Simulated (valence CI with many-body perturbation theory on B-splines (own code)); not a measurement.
The numbers below are computed, except where a source is named.
Run record, Fr4+

Level of theory: relativistic CI+MBPT: five valence electrons over a frozen Dirac-Fock core [Xe] 4f14 5d10, a basis of 9 s, 9 p, 8 d, 6 f, 3 g, 1 h functions for each j, with the one-electron correlation potential Σ1 (screened to all orders), the two-electron term Σ2, the three-electron term Σ3, Breit, model QED; selected single and double excitations, second order for the rest, scaled by the run's own slope (own B-spline code, finite nucleus).

Command, and the settings that its task file holds:

```sh
python run_cv.py task.json out
```

```
atom Fr  Z=87  mass_number=223  rms_radius_fm=5.6951
core [Xe] 4f14 5d10
valence 6s2 6p3
avg = 1
basis = M
breit = 1
cap = 40000
capref = 1200
cscale = 1
de = 0.0
dress = 0
eps = 2e-08
extrap = 1
h = 0.27
hh = 1
l2 = 3
lcore = 6
maxit = 60
n2 = 5
natural = 1
nlev = 45
nno = [5, 5, 5, 4, 2, 1]
nroot = 26
nsp = [4, 4, 3, 2, 1, 0]
pt2 = 1
qed = 1
rpa = 1
s1 = 1
s2 = 1
s3 = 1
screen = 1
tol = 2e-05
whole = 1
```

It took 14 min on 1 thread of Intel(R) Xeon(R) Processor @ 2.30GHz (shared host).

Log. The first blocks belong to the next ion, which gives the ionisation energy. Fields: 2J, parity (1 odd), roots, reference size, generating configurations, candidates as configurations/state functions, variational space P, stored matrix elements, Davidson steps; e2 is the range of second-order energies in hartree. The first line gives the box (bohr), its intervals, the orbitals and the steps of their self-consistent field. Window is the range of levels sought, series limit the energy at which the first omitted orbital would enter, core excitation an estimate of the first excitation out of the core, left out the lowest levels not solved, and shifts from estimates the range by which levels moved from their first estimate, all in cm⁻¹.

```
rmax 21.6 intervals 64 orbitals 63 references ['6s2 6p3', '6s 6p4', '6s2 6p2 6d'] scf 8 t 1.7
2J=0 par=0 roots 2 ref 27 generators 13 cand 15364/25281 P 2137/3028 nnz 1e+06 it 6
2J=0 par=0 roots 2 ref 27 generators 40 cand 37519/70228 P 4771/7523 nnz 2.9e+06 it 6
   second order: generators 88 cand 63320/134266 e2 -0.00011 -0.00008
reference levels 602, estimated 132, window 211758 1/cm; series limit 319281, core excitation 389710
2J=3 par=1 roots 8 ref 75 generators 49 cand 86354/1069744 P 1983/7991 nnz 5.6e+06 it 6
2J=3 par=1 roots 8 ref 75 generators 134 cand 192858/2596731 P 6999/39999 nnz 8.8e+07 it 11
   second order: generators 361 cand 363696/5778121 e2 -0.00243 -0.00067
2J=5 par=1 roots 7 ref 67 generators 43 cand 86589/1307813 P 1685/7993 nnz 6.3e+06 it 6
2J=5 par=1 roots 7 ref 67 generators 125 cand 183255/3080700 P 5941/39995 nnz 1e+08 it 9
   second order: generators 321 cand 335448/6550255 e2 -0.00261 -0.00140
2J=1 par=1 roots 4 ref 48 generators 34 cand 60923/365000 P 2673/8000 nnz 4.8e+06 it 6
2J=1 par=1 roots 4 ref 48 generators 104 cand 153115/1096223 P 10136/39989 nnz 7e+07 it 9
   second order: generators 261 cand 284171/2414603 e2 -0.00081 -0.00045
2J=3 par=0 roots 10 ref 71 generators 38 cand 70630/776244 P 1763/8000 nnz 5.8e+06 it 10
2J=3 par=0 roots 10 ref 71 generators 119 cand 156446/1965379 P 6790/39993 nnz 9e+07 it 12
   second order: generators 322 cand 306265/4520142 e2 -0.00235 -0.00116
2J=5 par=0 roots 9 ref 79 generators 41 cand 68765/1030305 P 1668/7987 nnz 6.1e+06 it 8
2J=5 par=0 roots 9 ref 79 generators 119 cand 161406/2571208 P 6109/39997 nnz 9.6e+07 it 10
   second order: generators 327 cand 305305/6034791 e2 -0.00319 -0.00144
2J=1 par=0 roots 7 ref 44 generators 40 cand 69980/467092 P 2584/7995 nnz 4.8e+06 it 8
2J=1 par=0 roots 7 ref 44 generators 107 cand 142325/1045239 P 10025/39999 nnz 7.4e+07 it 9
   second order: generators 283 cand 278814/2341780 e2 -0.00112 -0.00051
2J=7 par=1 roots 6 ref 46 generators 33 cand 61257/1095879 P 1548/7967 nnz 6.5e+06 it 7
2J=7 par=1 roots 6 ref 46 generators 91 cand 127494/2712316 P 5021/39996 nnz 1.1e+08 it 8
   second order: generators 251 cand 276025/6663602 e2 -0.00296 -0.00134
2J=7 par=0 roots 4 ref 65 generators 25 cand 52267/874297 P 1414/7999 nnz 6.8e+06 it 9
2J=7 par=0 roots 4 ref 65 generators 75 cand 121269/2164222 P 5105/39958 nnz 1.2e+08 it 9
   second order: generators 183 cand 221367/5053716 e2 -0.00183 -0.00126
2J=9 par=0 roots 2 ref 47 generators 18 cand 41964/629252 P 1468/7965 nnz 7.2e+06 it 5
2J=9 par=0 roots 2 ref 47 generators 55 cand 100788/1832140 P 5228/38571 nnz 1.3e+08 it 7
   second order: generators 133 cand 180124/4038352 e2 -0.00088 -0.00085
2J=9 par=1 roots 4 ref 21 generators 27 cand 53850/971310 P 1458/7999 nnz 7e+06 it 8
2J=9 par=1 roots 4 ref 21 generators 66 cand 105978/2193938 P 4846/39265 nnz 1.2e+08 it 8
   second order: generators 184 cand 229954/5457006 e2 -0.00185 -0.00127
2J=11 par=1 roots 2 ref 7 generators 17 cand 40533/680842 P 1446/8000 nnz 7.9e+06 it 5
2J=11 par=1 roots 2 ref 7 generators 45 cand 84591/1607550 P 5022/36629 nnz 1.2e+08 it 7
   second order: generators 128 cand 175774/3980461 e2 -0.00089 -0.00081
left out: unestimated 304609, estimated 237704, shifts from estimates -109 to 156
operators 10.3
```

The Davidson iterations converged.

No measured spectrum was set against this ion. As an estimate, levels hold to about 250 cm⁻¹ or 0.2 % of their energy and the worst to 1 %, as in measured heavy ions of charge 2 to 7; those with d or f electrons hold less well. Core correlation moves these levels by up to 11000 cm⁻¹, and in measured spectra 5 to 20 % of such shifts remained as error; rates that hang on mixing are uncertain with them. Among the levels kept, up to 590 cm⁻¹ of a level comes from second order outside the variational space, and about a tenth of that is noise between levels of different J, which matters for small intervals.

```
Valence energy                            : -15.8253 hartree
Ionisation energy                         : 51.014 eV (NIST: 50 ± 1.9 eV (theoretical))
Reference configurations for the orbitals : 6s2 6p3, 6s 6p4, 6s2 6p2 6d
Radial orbitals                           : 63
Box radius                                : 21.64 bohr
Largest variational space                 : 39999
Lowest levels                             : (6s^2 6p1/2^2 6p3/2) J=3/2 0.0, (6s^2 6p1/2 6p3/2^2) J=3/2 38356, (6s^2 6p1/2 6p3/2^2) J=5/2 45723, (6s^2 6p1/2 6p3/2^2) J=1/2 56570, (6s^2 6p3/2^3) J=3/2 96123, (6s^2 6p1/2^2 6d3/2) J=3/2 140110, (6s 6p1/2^2 6p3/2^2) J=5/2 142900, (6s^2 6p1/2^2 6d5/2) J=5/2 156100, (5f5/2 6s^2 6p1/2^2) J=5/2 158680, (6s^2 6p1/2^2 7s) J=1/2 160550, (5f7/2 6s^2 6p1/2^2) J=7/2 163370, (6s 6p1/2^2 6p3/2^2) J=3/2 165380, (6s 6p1/2^2 6p3/2^2) J=1/2 167250, (6s^2 6p1/2 6p3/2 6d3/2) J=5/2 [a] 180800 cm⁻¹
```

Levels are named by their leading jj configuration (3d3/2^4 stands for four electrons in 3d with j = 3/2), which in mixed levels can hold well under half, so a name can repeat and another be missing. Letters in brackets count levels of one name in rising energy.
